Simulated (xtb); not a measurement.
xtb input:

```bash
xtb mol.xyz --gfn 2 --sp --chrg 0 --uhf 3
```
mol.xyz:
```
2

Ti    -0.00000000    -0.00000000    -0.07658610
H      0.00000000     0.00000000     1.68489420
```

Problem. Which total energy does the run end on?

Solution. -1.84117 Eh (GFN2-xTB).
